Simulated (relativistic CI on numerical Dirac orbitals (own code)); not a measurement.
Method of calculation: Dirac-Coulomb-Breit CI, KLI orbitals optimised for each configuration, QED by a radiative potential, unscaled Slater integrals (own radial code, finite nucleus).

The strongest absorption lines from the ground level of an ion, among the configurations computed and to levels below about 686 eV (vacuum wavelength in nm, gf): 2.2141 (4.9), 2.2197 (1.7), 2.2258 (3.6), 2.2423 (1.7), 2.2599 (5), 2.6455 (0.46), 2.7232 (0.32), 3.0375 (0.36).

Problem. Which ion is it?
A. Ds⁶⁷⁺
B. Ds⁷¹⁺
C. Ds⁶⁹⁺
D. Lv⁷⁵⁺

Solution. C. Ds⁶⁹⁺ has 41 electrons and the ground level 4s2 4p6 4d5 2D_5/2; the strongest line goes to 4s2 4p6 4d4 4f 4D°_7/2. The pattern of lines fixes the number of electrons, and along that sequence the line energies rise steadily with the charge (about as its square where n changes within one kind of shell, about linearly where n is kept but much faster in heavy ions where fine structure, which grows about as Z⁴, sets the gap, and irregularly where shells cross), which fixes Z. Configurations outside the model, such as inner-shell arrays, can give stronger lines. At this charge energies of transitions that change n are usually good to better than 1 %, and those within a shell (Δn = 0) to a few per cent.

LS names give the leading component of a level, which can be under half, so a name can repeat, a term be missing and a line seem to break the LS rules.

Cost: the run behind this needed 1.9 s of wall time on one thread of Arm Neoverse N1. The host was shared with other jobs.
